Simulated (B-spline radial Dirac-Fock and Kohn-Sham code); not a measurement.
## No: photoemission with 80 eV photons

System: the No atom, [Rn] 5f14 7s2.

Calculated with a radial B-spline solver, using independent-particle photoionisation in a Dirac-Hartree-Slater potential with a Latter tail, all multipoles, thresholds from Dirac-Fock ΔSCF. The asymmetry parameter β is from the dipole term alone. Kinetic energies are from the vacuum level.

The last column is dσ/dΩ = σ/(4π) · [1 − (β/2) P₂(cos θ)] at θ = 90° from the beam of unpolarised light.

```
subshell  electrons  binding (eV)  kinetic (eV)  σ (kb)      β  dσ/dΩ (kb/sr)
   5f5/2          6         10.21         69.79    9140   0.30            782
   5f7/2          8          7.95         72.05   12700   0.30           1090
      6s          2         72.35          7.65     412   0.13           33.8
   6p1/2          2         43.76         36.24    1390   1.86            162
   6p3/2          4         26.48         53.52     587   1.45           63.6
      7s          2          5.47         74.53    17.2  -0.78           1.10
```

Branching ratios of the spin-orbit partners (statistical value in brackets): 5f 1.39 (1.33), 6p 0.42 (2.00).

At such low photon energies correlation between channels can change these cross sections by tens of per cent.
